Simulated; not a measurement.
All-electron atom: Og0.1+ in [Rn] 5f14 6d10 7s1.9 7p6 (fractional occupations, a model configuration).

Method: Dirac Kohn-Sham, PBE, spin-unpolarised, spherical densities, point nucleus; computed with a radial shooting solver on a logarithmic mesh with Libxc functionals.

Energy parts (eV):
total: -1502025.37
kinetic: 2416717.50
electron-nucleus: -4417497.07
Hartree: 520339.76
exchange-correlation: -21585.56

Orbitals (lengths in bohr, moments of r in powers of bohr; r(90%) holds 90 % of the orbital's charge):
orbital  occ.  eigenvalue (eV)      <r^4>  r(90%)      <r^2>  small-component weight
1s1/2       2        -224865.4  4.169e-08  0.0168  0.0001120                2.43e-01
2s1/2       2        -47048.31  4.788e-06  0.0583   0.001580                6.08e-02
2p1/2       2        -45555.27  2.450e-06  0.0487  0.0009979                6.09e-02
2p3/2       4        -30594.31  9.235e-06  0.0685   0.002156                4.34e-02
3s1/2       2        -12757.92  0.0001777   0.143    0.01069                2.13e-02
3p1/2       2        -12119.44  0.0001432   0.136   0.009312                2.12e-02
3p3/2       4        -8460.364  0.0003713   0.173    0.01537                1.60e-02
3d3/2       4        -7628.167  0.0002204   0.152    0.01117                1.59e-02
3d5/2       6        -7059.272  0.0002757   0.161    0.01266                1.50e-02
4s1/2       2        -3755.531   0.003338   0.296    0.04823                8.41e-03
4p1/2       2        -3456.848   0.003215   0.294    0.04677                8.28e-03
4p3/2       4        -2395.162   0.007214   0.359    0.07071                6.28e-03
4d3/2       4        -1985.155   0.006692   0.354    0.06645                6.03e-03
4d5/2       6        -1827.570   0.008013   0.371    0.07294                5.66e-03
4f5/2       6        -1292.006   0.006274   0.350    0.06129                5.30e-03
4f7/2       8        -1244.853   0.006818   0.357    0.06409                5.14e-03
5s1/2       2        -1039.650    0.04655   0.569     0.1833                3.29e-03
5p1/2       2        -906.4075    0.05046   0.582     0.1896                3.15e-03
5p3/2       4        -590.4650     0.1102   0.707     0.2807                2.33e-03
5d3/2       4        -412.8353     0.1382   0.750     0.3090                2.08e-03
5d5/2       6        -370.8027     0.1659   0.785     0.3386                1.93e-03
5f5/2       6        -157.5951     0.2859   0.902     0.4242                1.51e-03
5f7/2       8        -147.8271     0.3137   0.923     0.4440                1.45e-03
6s1/2       2        -223.7002     0.6971    1.12     0.7105                1.08e-03
6p1/2       2        -172.8374     0.8838    1.19     0.7937                9.71e-04
6p3/2       4         -97.2925      2.196    1.49      1.245                6.40e-04
6d3/2       4         -39.9554      4.970    1.83      1.805                4.45e-04
6d5/2       6         -33.0240      6.479    1.96      2.048                3.94e-04
7s1/2     1.9         -28.7099      18.48    2.54      3.562                2.33e-04
7p1/2       2         -15.6105      36.58    3.02      4.874                1.68e-04
7p3/2       4          -6.2063      162.1    4.39      9.943                7.81e-05

The highest occupied level is 7p3/2 at -6.206 eV. The density falls to 0.001 e/bohr^3 at r = 4.83 bohr. Summed over all electrons, <r^2> = 97.31 bohr^2, which gives a Langevin (diamagnetic) susceptibility term of -77.1 x 10^-6 cm^3/mol.

Run on one thread of a shared host, so times are rough (Arm Neoverse N1): 0.32 s of CPU time, 0.32 s wall, 15 iterations on 2728 mesh points.
